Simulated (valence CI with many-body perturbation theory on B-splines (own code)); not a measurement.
## From CI to CI+MBPT in Bh⁷⁶⁺

Computed by valence CI with perturbative core correlation (CI+MBPT): three valence electrons over a frozen Dirac-Fock core [Ar] 3d10, a basis of 11 s, 11 p, 9 d, 7 f, 5 g, 2 h, 1 i functions for each j, with the one-electron correlation potential Σ1 (screened to all orders), the two-electron term Σ2, the three-electron term Σ3, Breit, model QED; selected single and double excitations, second order for the rest (own B-spline code, finite nucleus).

The last digits are not significant, and no measured levels were compared; by estimate large intervals hold to a few tenths of a per cent, small ones and those within an open d or f shell to about a per cent.

Each rung adds one term. CI alone is the Dirac-Coulomb CI over the frozen core; QED comes last and gives the full result, which names the levels. Energies are above (4s^2 4p1/2) J=1/2 on the same rung, in eV.

Levels are named by their leading jj configuration (3d3/2^4 stands for four electrons in 3d with j = 3/2), which in mixed levels can hold well under half, so a name can repeat and another be missing. Letters in brackets count levels of one name in rising energy.

| Level | CI alone |
| --- | --- |
| (4s 4p1/2^2) J=1/2 | 196.3 |
| (4s^2 4p3/2) J=3/2 | 743.3 |
| (4s 4p1/2 4p3/2) J=3/2 [a] | 914.1 |
| (4s 4p1/2 4p3/2) J=5/2 | 930.0 |
| (4s 4p1/2 4p3/2) J=3/2 [b] | 949.2 |
| (4s 4p1/2 4p3/2) J=1/2 | 952.4 |
| (4s^2 4d3/2) J=3/2 | 1035.1 |
| (4p1/2^2 4p3/2) J=3/2 | 1144.6 |
| (4s^2 4d5/2) J=5/2 | 1171.2 |
| (4s 4p1/2 4d3/2) J=3/2 [a] | 1190.1 |
| (4s 4p1/2 4d3/2) J=5/2 | 1205.6 |
| (4s 4p1/2 4d3/2) J=1/2 | 1228.3 |
| (4s 4p1/2 4d3/2) J=3/2 [b] | 1233.2 |
| (4s 4p1/2 4d5/2) J=5/2 [a] | 1343.7 |
| (4s 4p1/2 4d5/2) J=7/2 | 1356.7 |
| (4s 4p1/2 4d5/2) J=5/2 [b] | 1366.2 |

Q: What do these energies become with core correlation, Breit and QED?

A: (4s 4p1/2^2) J=1/2 196.0 (-0.34); (4s^2 4p3/2) J=3/2 736.6 (-6.72); (4s 4p1/2 4p3/2) J=3/2 [a] 907.6 (-6.45); (4s 4p1/2 4p3/2) J=5/2 922.8 (-7.20); (4s 4p1/2 4p3/2) J=3/2 [b] 941.5 (-7.68); (4s 4p1/2 4p3/2) J=1/2 944.5 (-7.91); (4s^2 4d3/2) J=3/2 1024.7 (-10.38); (4p1/2^2 4p3/2) J=3/2 1136.5 (-8.15); (4s^2 4d5/2) J=5/2 1159.6 (-11.67); (4s 4p1/2 4d3/2) J=3/2 [a] 1180.9 (-9.17); (4s 4p1/2 4d3/2) J=5/2 1195.7 (-9.84); (4s 4p1/2 4d3/2) J=1/2 1217.7 (-10.56); (4s 4p1/2 4d3/2) J=3/2 [b] 1222.4 (-10.72); (4s 4p1/2 4d5/2) J=5/2 [a] 1332.4 (-11.36); (4s 4p1/2 4d5/2) J=7/2 1344.6 (-12.09); (4s 4p1/2 4d5/2) J=5/2 [b] 1354.3 (-11.95).

Q: How does the ionisation energy move along the ladder, and which term matters most?

A: CI alone 6772.2, + Σ1 6774.8, + Σ2 6775.2, + Σ3 6775.1, + Breit 6760.9, + QED 6759.6 eV. The largest step is Breit, -14.3 eV. NIST lists 6760 ± 110 eV (theoretical).

Time and hardware: the calculation behind this took 97 s of wall time on one thread of Arm Neoverse V2. The host was shared, so the time is rough.
